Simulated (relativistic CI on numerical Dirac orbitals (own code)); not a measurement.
# Db³³⁺: computed level list

Calculated at this level of theory: Dirac-Coulomb-Breit CI, separate exchange-only KLI orbitals for each configuration, QED by a radiative potential, unscaled Slater integrals (own radial code, finite nucleus).

Configuration list (outside the closed core [Kr] 4d10 4f14): 5s²5p⁶5d⁴, 5s²5p⁶5d³5f, 5s²5p⁵5d⁵, 5s²5p⁶5d³5g, 5s²5p⁶5d³6s, 5s²5p⁵5d⁴5f, 5s5p⁶5d⁵, 5s²5p⁶5d²5f6s, 5s²5p⁶5d³6p, 5s²5p⁵5d⁴5g, 5s5p⁶5d⁴5f, 5s²5p⁶5d²6s6p, 5s²5p⁶5d³6d, 5s²5p⁶5d²5f5g, 5s²5p⁶5d³7s, 5s²5p⁶5d²6s², 5s²5p⁶5d5f6s², 5s²5p⁶5d5g6s², 5s²5p⁵5d²5f6s², 5p⁶5d⁶, 5p⁵5d⁷, 5p⁵5d⁶5f. Double excitations out of closed p, d and f shells are left out; levels of such configurations are missing from the list, as are those of other unlisted configurations, and high levels can miss mixing partners. These lack a partner that the ground configuration has and come out too high: 5s²5p⁵5d⁴5g.

The lowest level is 5s²5p⁶5d⁴ ³P0, with 60 % of that term; Hund's rules for 5s²5p⁶5d⁴ give ⁵D with J = 0, of which the calculation keeps J, while another term leads.

```csv
No.,Configuration,Term,J,E (cm⁻¹),%,Lifetime (s),jj configuration (%)
1,5s²5p⁶5d⁴,³P,0,0,60,,5d3/2^4 (98)
2,5s²5p⁶5d⁴,⁵D,1,186646,56,6.35e-06,5d3/2^3 5d5/2 (98)
3,5s²5p⁶5d⁴,³F,4,217645,27,,5d3/2^3 5d5/2 (98)
4,5s²5p⁶5d⁴,⁵D,2,224826,30,8.03e-04,5d3/2^3 5d5/2 (96)
5,5s²5p⁶5d⁴,³F,3,231893,30,3.94e-02,5d3/2^3 5d5/2 (97)
6,5s²5p⁶5d⁴,⁵D,2,396433,56,3.69e-06,5d3/2^2 5d5/2^2 (96)
7,5s²5p⁶5d⁴,⁵D,0,397213,66,2.67e-06,5d3/2^2 5d5/2^2 (98)
8,5s²5p⁶5d⁴,³H,4,404338,40,6.26e-06,5d3/2^2 5d5/2^2 (98)
9,5s²5p⁶5d⁴,⁵D,3,407427,48,6.30e-06,5d3/2^2 5d5/2^2 (96)
10,5s²5p⁶5d⁴,³H,5,417817,66,1.26e-05,5d3/2^2 5d5/2^2 (99)
11,5s²5p⁶5d⁴,¹I,6,426308,54,9.71e-03,5d3/2^2 5d5/2^2 (99)
12,5s²5p⁶5d⁴,³D,1,430348,44,6.55e-06,5d3/2^2 5d5/2^2 (97)
13,5s²5p⁶5d⁴,³F,3,437257,45,9.55e-06,5d3/2^2 5d5/2^2 (98)
14,5s²5p⁶5d⁴,³G,4,440631,52,3.03e-05,5d3/2^2 5d5/2^2 (98)
15,5s²5p⁶5d⁴,³F,2,444439,34,2.02e-05,5d3/2^2 5d5/2^2 (98)
16,5s²5p⁶5d⁴,³F,2,478748,51,5.10e-06,5d3/2^2 5d5/2^2 (98)
17,5s²5p⁶5d⁴,³F,4,487053,64,1.86e-05,5d3/2^2 5d5/2^2 (98)
18,5s²5p⁶5d⁴,¹D,2,519922,47,7.09e-05,5d3/2^2 5d5/2^2 (96)
19,5s²5p⁶5d⁴,³P,0,563731,50,1.42e-05,5d3/2^2 5d5/2^2 (91)
20,5s²5p⁶5d⁴,⁵D,4,615936,41,2.97e-06,5d3/2 5d5/2^3 (97)
21,5s²5p⁶5d⁴,³F,3,618937,40,2.66e-06,5d3/2 5d5/2^3 (98)
22,5s²5p⁶5d⁴,³D,1,632605,47,2.15e-06,5d3/2 5d5/2^3 (98)
23,5s²5p⁶5d⁴,³G,5,634836,66,5.32e-06,5d3/2 5d5/2^3 (99)
24,5s²5p⁶5d⁴,³H,6,636677,55,6.35e-06,5d3/2 5d5/2^3 (99)
25,5s²5p⁶5d⁴,³F,2,656086,45,3.36e-06,5d3/2 5d5/2^3 (97)
26,5s²5p⁶5d⁴,³D,3,660476,35,4.47e-06,5d3/2 5d5/2^3 (98)
27,5s²5p⁶5d⁴,¹S,0,678197,70,5.70e-06,5d3/2 5d5/2^3 (90)
28,5s²5p⁶5d⁴,³P,1,696573,87,3.63e-06,5d3/2 5d5/2^3 (98)
29,5s²5p⁶5d⁴,³F,3,697145,64,5.10e-06,5d3/2 5d5/2^3 (99)
30,5s²5p⁶5d⁴,¹G,4,700493,63,4.61e-06,5d3/2 5d5/2^3 (98)
31,5s²5p⁶5d⁴,¹D,2,707956,55,5.03e-06,5d3/2 5d5/2^3 (94)
32,5s²5p⁶5d⁴,³F,4,854845,46,2.07e-06,5d5/2^4 (98)
33,5s²5p⁶5d⁴,¹D,2,878609,31,2.02e-06,5d5/2^4 (96)
34,5s²5p⁶5d⁴,³P,0,944386,55,1.64e-06,5d5/2^4 (95)
35,5p⁵5d⁵(4P),⁵D°,4,1357863,30,1.26e-10,5p3/2^3 5d5/2 (93)
36,5p⁵5d⁵(2D),³P°,2,1376316,24,1.13e-10,5p3/2^3 5d5/2 (96)
37,5p⁵5d⁵(2D),³D°,3,1406558,29,1.15e-10,5p3/2^3 5d5/2 (94)
38,5p⁵5d⁵(2F),³D°,1,1447432,31,3.82e-12,5p3/2^3 5d5/2 (75)
39,5p⁵5d⁵(6S),⁷P°,4,1533075,38,1.22e-10,5p3/2^3 5d3/2^3 5d5/2^2 (90)
40,5s²5p⁵5d⁵,⁵P°,3,1555962,22,8.37e-11,5p3/2^3 5d3/2^3 5d5/2^2 (95)
41,5p⁵5d⁵(4D),⁵F°,5,1558984,34,1.06e-10,5p3/2^3 5d3/2^3 5d5/2^2 (96)
42,5p⁵5d⁵(4D),⁵P°,2,1561170,20,3.62e-11,5p3/2^3 5d3/2^3 5d5/2^2 (93)
43,5p⁵5d⁵(2G),³H°,6,1564039,36,1.52e-10,5p3/2^3 5d3/2^3 5d5/2^2 (96)
44,5p⁵5d⁵(4D),⁵P°,1,1568031,35,1.30e-10,5p3/2^3 5d3/2^3 5d5/2^2 (95)
45,5p⁵5d⁵(4P),⁵D°,3,1570324,26,4.59e-11,5p3/2^3 5d3/2^3 5d5/2^2 (92)
```

Energies count from the lowest computed level; ° marks odd parity; lifetimes are radiative, by E1, M1, E2, M2, E3 decay to levels of this space only; some are left blank where a channel outside the calculation adds to the decay or the decay crosses a small, uncertain gap. Percentages are summed over parent terms; the parents shown are those of the largest component, closed shells are left out there. Filled j subshells are mostly left out of the jj labels.

The mean weight of the leading LS term, summed over parents, in these 45 levels is 45 %, and that of the leading jj configuration (from the same eigenvectors) 96 %, so jj coupling describes them better and the LS labels are nominal.

At this charge energies of transitions that change n are usually good to better than 1 %, and those within a shell (Δn = 0) to a few per cent. Terms inside the open d or f shell come out 10 to 20 % too wide with unscaled integrals.

LS names give the leading component of a level, which can be under half, so a name can repeat, a term be missing and a line seem to break the LS rules.

Run time: the calculation behind this took 20 s on one thread of Intel Xeon Platinum 8488C (Sapphire Rapids). The host was shared with other jobs, which can slow a run.
